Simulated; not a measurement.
The numbers below are computed, except where a source is named.
Pb4+, configuration [Kr] 4d10 4f14 5s2 5p5.75 5d10 6p0.25 (fractional occupations, a model configuration).

Level of theory: Dirac Kohn-Sham, PBE, spin-unpolarised, spherical densities, point nucleus; open shells fill j = l - 1/2 first (a radial shooting solver on a logarithmic mesh with Libxc functionals).

Energy parts (hartree):
| part | energy |
|---|---|
| total | -20924.2898 |
| kinetic | 24366.3415 |
| electron-nucleus | -52847.7555 |
| Hartree | 7946.0701 |
| exchange-correlation | -388.9458 |

Orbitals (lengths in bohr, moments of r in powers of bohr; <r^-3> diverges for s and p1/2):
| orbital | occ. | eigenvalue (hartree) | <1/r> | <r> | <r^4> | <r^-3> |
|---|---|---|---|---|---|---|
| 1s1/2 | 2 | -3234.892 | 101.5 | 0.01604 | 3.532e-07 | - |
| 2s1/2 | 2 | -579.3945 | 25.08 | 0.06689 | 0.00005064 | - |
| 2p1/2 | 2 | -556.3924 | 25.01 | 0.05487 | 0.00002987 | - |
| 2p3/2 | 4 | -475.9108 | 19.97 | 0.06380 | 0.00004820 | 23390 |
| 3s1/2 | 2 | -140.2852 | 9.194 | 0.1739 | 0.001829 | - |
| 3p1/2 | 2 | -129.9229 | 9.100 | 0.1644 | 0.001585 | - |
| 3p3/2 | 4 | -111.9656 | 7.780 | 0.1807 | 0.002253 | 5523 |
| 3d3/2 | 4 | -94.96926 | 7.680 | 0.1570 | 0.001477 | 969.3 |
| 3d5/2 | 6 | -91.14902 | 7.387 | 0.1619 | 0.001640 | 791.2 |
| 4s1/2 | 2 | -33.00020 | 3.904 | 0.3840 | 0.04005 | - |
| 4p1/2 | 2 | -28.51773 | 3.792 | 0.3853 | 0.04227 | - |
| 4p3/2 | 4 | -24.12170 | 3.336 | 0.4198 | 0.05916 | 1358 |
| 4d3/2 | 4 | -16.83069 | 3.139 | 0.4245 | 0.06828 | 216.3 |
| 4d5/2 | 6 | -16.01031 | 3.037 | 0.4356 | 0.07545 | 172.4 |
| 5s1/2 | 2 | -6.86805 | 1.622 | 0.8529 | 0.9531 | - |
| 4f5/2 | 6 | -6.57295 | 2.697 | 0.4505 | 0.1154 | 37.91 |
| 4f7/2 | 8 | -6.38791 | 2.657 | 0.4568 | 0.1220 | 35.91 |
| 5p1/2 | 2 | -5.33676 | 1.500 | 0.9101 | 1.283 | - |
| 5p3/2 | 3.75 | -4.50935 | 1.335 | 0.9991 | 1.868 | 252.1 |
| 5d3/2 | 4 | -2.37669 | 1.064 | 1.230 | 4.860 | 27.46 |
| 5d5/2 | 6 | -2.27496 | 1.028 | 1.268 | 5.496 | 21.44 |
| 6p1/2 | 0.25 | -1.41547 | 0.5606 | 2.285 | 48.69 | - |
| 6p3/2 | 0 | -1.29383 | 0.5125 | 2.478 | 66.36 | 37.82 |

The highest occupied level is 6p1/2 at -38.517 eV. The density falls to 0.001 e/bohr^3 at r = 3.14 bohr. Summed over all electrons, <r^2> = 34.88 bohr^2, which gives a Langevin (diamagnetic) susceptibility term of -27.6 x 10^-6 cm^3/mol.

The run behind this took 0.2 s of wall time on one thread (processor not recorded).
